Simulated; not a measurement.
## Molecular dynamics, step by step

CBrOS (SMILES [Br-].O=C=S) (charge -1), closed shell, PBE0-D4/def2-SVPD. Settings (timestep in fs, temperature in K, friction in 1/fs; T counts 12 degrees of freedom, while the starting velocities carry no drift of the centre of mass, so T starts below the set value):

```yaml
hamiltonian: {xc: pbe0, dispersion: d4}
md: {n_steps: 60, timestep: 0.5, temperature: 300, ensemble: nvt_langevin, seed: 71, friction: 0.002, initial_velocities: maxwell_boltzmann}
```

Start (the SMILES describes the start alone):

Br1  (-0.060, 0.299, -2.557)
O2  (0.255, -1.344, 0.623)
C3  (0.043, -0.224, 0.784)
S4  (-0.239, 1.269, 1.150)
(Å)

| step | time (fs) | potential energy less the start (meV) | kinetic energy (meV) | T (K) |
| --- | --- | --- | --- | --- |
| 0 | 0.00 | 0.0 | 116.3 | 225 |
| 4 | 2.00 | 1.9 | 117.3 | 227 |
| 8 | 4.00 | 3.9 | 108.5 | 210 |
| 12 | 6.00 | 2.8 | 110.1 | 213 |
| 16 | 8.00 | 6.4 | 106.7 | 206 |
| 20 | 10.00 | 11.7 | 103.5 | 200 |
| 24 | 12.00 | 10.7 | 95.8 | 185 |
| 28 | 14.00 | 7.1 | 107.2 | 207 |
| 32 | 16.00 | 8.3 | 109.6 | 212 |
| 36 | 18.00 | 9.5 | 106.4 | 206 |
| 40 | 20.00 | 4.9 | 113.5 | 219 |
| 44 | 22.00 | -0.2 | 120.3 | 233 |
| 48 | 24.00 | 2.5 | 115.2 | 223 |
| 52 | 26.00 | 8.3 | 99.7 | 193 |
| 56 | 28.00 | 6.4 | 98.3 | 190 |
| 60 | 30.00 | 6.3 | 108.3 | 209 |

Step 24, positions (Å) and forces (eV/Å):

```json
{"atom": "Br1", "x": "-0.080", "y": "0.302", "z": "-2.551", "Fx": "-0.005", "Fy": "-0.011", "Fz": "0.044"}
{"atom": "O2", "x": "0.237", "y": "-1.384", "z": "0.598", "Fx": "-0.360", "Fy": "1.108", "Fz": "0.108"}
{"atom": "C3", "x": "0.031", "y": "-0.245", "z": "0.744", "Fx": "0.407", "Fy": "-0.517", "Fz": "0.023"}
{"atom": "S4", "x": "-0.165", "y": "1.272", "z": "1.155", "Fx": "-0.042", "Fy": "-0.580", "Fz": "-0.175"}
```

Step 36, positions (Å) and forces (eV/Å):

| atom | x | y | z | Fx | Fy | Fz |
| --- | --- | --- | --- | --- | --- | --- |
| Br1 | -0.091 | 0.300 | -2.550 | -0.003 | -0.021 | 0.042 |
| O2 | 0.217 | -1.378 | 0.588 | -0.025 | -0.833 | -0.190 |
| C3 | 0.039 | -0.254 | 0.728 | 0.075 | 1.467 | 0.351 |
| S4 | -0.125 | 1.269 | 1.153 | -0.047 | -0.612 | -0.204 |

Step 40, positions (Å) and forces (eV/Å):

| atom | x | y | z | Fx | Fy | Fz |
| --- | --- | --- | --- | --- | --- | --- |
| Br1 | -0.095 | 0.300 | -2.550 | -0.003 | -0.018 | 0.040 |
| O2 | 0.209 | -1.378 | 0.584 | -0.031 | -0.769 | -0.190 |
| C3 | 0.042 | -0.251 | 0.724 | 0.105 | 1.125 | 0.290 |
| S4 | -0.112 | 1.265 | 1.150 | -0.071 | -0.338 | -0.140 |

Last step (60):

```
4
angstrom
Br -0.1117 0.2988 -2.5463
O 0.1720 -1.3792 0.5650
C 0.0682 -0.2428 0.7000
S -0.0519 1.2492 1.1368
```

Hardware: 4 CPU threads of an Arm Neoverse V2, shared host. Wall time about 78 s.
